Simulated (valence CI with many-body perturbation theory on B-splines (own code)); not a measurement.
## Level structure of Mc64+

Computed by configuration interaction combined with many-body perturbation theory (CI+MBPT): five valence electrons over a frozen Dirac-Fock core [Kr] 4d10, radial functions for each j: 7 s, 7 p, 7 d, 7 f, 4 g, 2 h, with the one-electron correlation potential Σ1, the two-electron term Σ2, the three-electron term Σ3, Breit, model QED; selected CI, second order for the rest, scaled by the run's own slope (own B-spline code, finite nucleus).

The last digits are not significant, and no measured levels were compared; by estimate large intervals hold to a few tenths of a per cent, small ones and those within an open d or f shell to about a per cent. Among the levels kept, up to 970 cm⁻¹ of a level comes from second order outside the variational space, and about a tenth of that is noise between levels of different J, which matters for small intervals. Only levels of the ground parity were solved; by the run's estimate the other parity begins above the list, which can be wrong where configurations are misplaced. The start configuration was taken from a lighter ion of the sequence.

Levels 1 to 45 of 191, with energies above the lowest level, (4f5/2^5) J=5/2. "Leading %" is the weight of the configuration and term that name the level; weights of strongly mixed levels are sums over their largest components and can fall short. In the jj column 3d3/2^4 stands for four electrons in 3d with j = 3/2.

```
No.  Configuration  Term     J  E (cm⁻¹)  Leading %               Leading jj      g
  1            4f5   4G°   5/2         0         33           4f5/2^5 (99 %)  0.792
  2            4f5   4G°   7/2    358330         41     4f5/2^4 4f7/2 (99 %)  0.992
  3            4f5   6H°   5/2    373000         29     4f5/2^4 4f7/2 (98 %)  0.910
  4            4f5   4F°   3/2    382160         39     4f5/2^4 4f7/2 (99 %)  0.825
  5            4f5   4D°   1/2    405240         37     4f5/2^4 4f7/2 (98 %)  0.040
  6            4f5   2L°  15/2    406570         31     4f5/2^4 4f7/2 (99 %)  0.982
  7            4f5   2H°   9/2    423500         26     4f5/2^4 4f7/2 (97 %)  0.997
  8            4f5   2I°  11/2    436530         23     4f5/2^4 4f7/2 (98 %)  0.988
  9            4f5   2K°  13/2    443560         25     4f5/2^4 4f7/2 (97 %)  0.978
 10            4f5   2G°   7/2    469620         24     4f5/2^4 4f7/2 (95 %)  1.025
 11            4f5   2H°   9/2    496800         21     4f5/2^4 4f7/2 (95 %)  1.028
 12            4f5   2D°   5/2    514610         21     4f5/2^4 4f7/2 (97 %)  1.178
 13            4f5   2H°  11/2    531230         25     4f5/2^4 4f7/2 (95 %)  1.050
 14            4f5   4P°   3/2    537660         25     4f5/2^4 4f7/2 (98 %)  1.421
 15            4f5   2F°   7/2    657750         26     4f5/2^4 4f7/2 (95 %)  1.184
 16            4f5   6H°   9/2    748790         44   4f5/2^3 4f7/2^2 (97 %)  1.059
 17            4f5   6F°   5/2    765070         34   4f5/2^3 4f7/2^2 (98 %)  0.924
 18            4f5   4M°  15/2    772210         36   4f5/2^3 4f7/2^2 (99 %)  1.040
 19            4f5   6F°   7/2    772280         23   4f5/2^3 4f7/2^2 (95 %)  1.088
 20            4f5   4F°   3/2    780120         43   4f5/2^3 4f7/2^2 (98 %)  0.789
 21            4f5   6F°   1/2    781690         47   4f5/2^3 4f7/2^2 (98 %)  0.152
 22            4f5   6H°  11/2    781790         37   4f5/2^3 4f7/2^2 (96 %)  1.047
 23            4f5   4M°  17/2    789450         50  4f5/2^3 4f7/2^2 (100 %)  1.015
 24            4f5   4L°  13/2    789600         29   4f5/2^3 4f7/2^2 (97 %)  1.039
 25            4f5   4F°   5/2    803260         21   4f5/2^3 4f7/2^2 (96 %)  1.179
 26            4f5   4G°   7/2    817440         36   4f5/2^3 4f7/2^2 (97 %)  0.967
 27            4f5   4I°   9/2    819750         24   4f5/2^3 4f7/2^2 (95 %)  1.073
 28            4f5   2N°  21/2    824850         46   4f5/2^3 4f7/2^2 (99 %)  1.018
 29            4f5   4L°  15/2    826640         45   4f5/2^3 4f7/2^2 (98 %)  1.001
 30            4f5   2N°  19/2    827500         39   4f5/2^3 4f7/2^2 (98 %)  1.018
 31            4f5   4P°   3/2    830090         39   4f5/2^3 4f7/2^2 (98 %)  1.613
 32            4f5   4H°   9/2    834670         36   4f5/2^3 4f7/2^2 (97 %)  1.032
 33            4f5   2M°  17/2    834690         53   4f5/2^3 4f7/2^2 (99 %)  0.991
 34            4f5   4K°  13/2    837520         27   4f5/2^3 4f7/2^2 (99 %)  0.995
 35            4f5   2H°  11/2    837760         25   4f5/2^3 4f7/2^2 (97 %)  0.992
 36            4f5   2K°  13/2    847370         32   4f5/2^3 4f7/2^2 (98 %)  1.006
 37            4f5   4I°   9/2    858240         26   4f5/2^3 4f7/2^2 (98 %)  1.030
 38            4f5   4G°  11/2    859700         26   4f5/2^3 4f7/2^2 (93 %)  1.128
 39            4f5   4G°   5/2    868170         36   4f5/2^3 4f7/2^2 (97 %)  0.854
 40            4f5   2K°  15/2    874990         41   4f5/2^3 4f7/2^2 (98 %)  1.055
 41            4f5   2F°   7/2    880860         27   4f5/2^3 4f7/2^2 (96 %)  1.128
 42            4f5   4G°   5/2    891030         43   4f5/2^3 4f7/2^2 (98 %)  1.033
 43            4f5   2H°  11/2    891260         31   4f5/2^3 4f7/2^2 (98 %)  0.966
 44            4f5   4H°   7/2    901550         35   4f5/2^3 4f7/2^2 (98 %)  0.862
 45            4f5   2D°   3/2    902430         31   4f5/2^3 4f7/2^2 (98 %)  1.211
```

Where two levels of one J and parity lie close, their mixing, g and order are uncertain.

The ionisation energy to 4f4 3H_4 of the next ion comes out as 4309.5 eV. All 191 levels together are meant to be complete up to 2006800 cm⁻¹.

The calculation behind this took 4.2 min of wall time on one thread of Intel Xeon at 2.3 GHz. The host was shared with other jobs.
